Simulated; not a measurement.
A set of 12 reactions (substitution), with CCSD(T)/CBS values in kJ/mol:

```tsv
reaction	ΔE
`C[SiH2]C(O)O` + H–F → `C[SiH2]C(O)F` + H₂O	-1.6
`ClCCCCl` + HI → `ClCI` + `CCCl`	20.9
`CC(O)(F)C=N` + CH₃NH₂ → `CNC=N` + `CC(O)F`	-23.2
`C=CCSC(F)(F)F` + `OB(O)O` → `C=CCOB(O)O` + `FC(F)(F)S`	54.0
`C[O][Zn][O]C` + `C[SiH](N)O` → `CN[SiH](C)O` + `C[O][Zn][OH]`	-29.1
`C[SiH2]C[AsH2]` + `BO[SiH2]S` → `BO[SiH2]SC` + `[SiH3]C[AsH2]`	52.4
`C#COC(C)O` + `NC=O` → `CC(O)NC=O` + `C#CO`	6.2
`C=CCCO` + `CNC` → `C=CN(C)C` + `CCO`	-9.6
`N#C[SiH2]P` + `OC(F)[SiH3]` → `N#COC(F)[SiH3]` + `[SiH3]P`	138.3
`C=CC=CC=N` + `OCS` → `N=CSCO` + `C=CC=C`	3.7
`N#CC(F)CO` + HBr → `N#CC(F)Br` + CH₃OH	61.9
`CC(F)C=N` + `O[Si]([SiH3])(Cl)Cl` → `CO[Si]([SiH3])(Cl)Cl` + `N=CCF`	69.5
```

Calculated with an electronic-structure code (gas phase, PBE0-D4/def2-TZVP geometries, no zero-point term in ΔE). CBS: MP2 limit from def2 TZ/QZ plus the TZ coupled-cluster correction, frozen cores. This one scheme is used for every species. DFT in def2-TZVPP. B3LYP here is the variant with VWN-RPA as its local correlation; programs differ in this. def2 core potentials past Kr. For As, Br, I outer-core shells are correlated without core-valence functions, which leaves a few kJ/mol of doubt a bond. Scalar relativity is left out up to krypton. One conformer a species, not always the lowest.

Give the mean, mean absolute and largest difference (level minus CCSD(T)/CBS, kJ/mol) for: PBE-D4, ωB97X-V, B2PLYP, PBE0, B3LYP, HF/def2-TZVPP, SCS-MP2/def2-TZVPP, CCSD/def2-TZVPP, CCSD(T)/def2-TZVPP, HF/def2-QZVPP, SCS-MP2/def2-QZVPP, HF/CBS(def2), MP2/CBS(def2), CCSD/CBS(def2). (An estimate is asked.)

The calculation gave: 
```tsv
level	mean	mean absolute	largest
PBE-D4	-6.2	7.2	-20.8
ωB97X-V	-2.3	4.9	-13.6
B2PLYP	-3.1	5.1	-10.5
PBE0	-3.5	5.0	-16.9
B3LYP	-5.0	8.2	-15.1
HF/def2-TZVPP	-0.6	9.7	-19.6
SCS-MP2/def2-TZVPP	-0.8	2.0	-4.2
CCSD/def2-TZVPP	0.7	3.4	8.6
CCSD(T)/def2-TZVPP	0.1	2.3	6.7
HF/def2-QZVPP	-0.8	9.8	-20.0
SCS-MP2/def2-QZVPP	-0.8	1.7	-4.3
HF/CBS(def2)	-0.8	9.9	-20.0
MP2/CBS(def2)	0.0	4.0	9.1
CCSD/CBS(def2)	0.6	1.5	3.4
```

The largest T1 diagnostic in the set is 0.017, for `C[O][Zn][OH]` (customary mark 0.02).

CCSD(T)/CBS is a level of theory with its own doubt, and the functionals carry their triple-zeta basis error, so these figures describe this set and don't rank the functionals.

Wall times of runs on species here (2 to 14 atoms): PBE-D4/def2-TZVPP single point (48 runs), 0.2 to 15 s each on 2 to 4 threads, plus one NVIDIA H100 GPU for 2 of the runs; wB97X-V/def2-TZVPP single point (48 runs), 0.4 to 40 s each on 2 to 4 threads, plus one NVIDIA H100 GPU for 2 of the runs; PBE0-D4/def2-TZVP relaxation (48 runs), 0.76 s to 1.7 min each on 2 to 4 threads, plus one NVIDIA H100 GPU for 3 of the runs; PBE0-D4/def2-TZVP vibrational analysis (33 runs), 0.8 s to 6.3 min each on 2 to 4 threads. They ran on various AMD EPYC, Arm Neoverse and Intel Xeon processors (where recorded). Some hosts and some GPUs were shared with other jobs. The program was a development build.
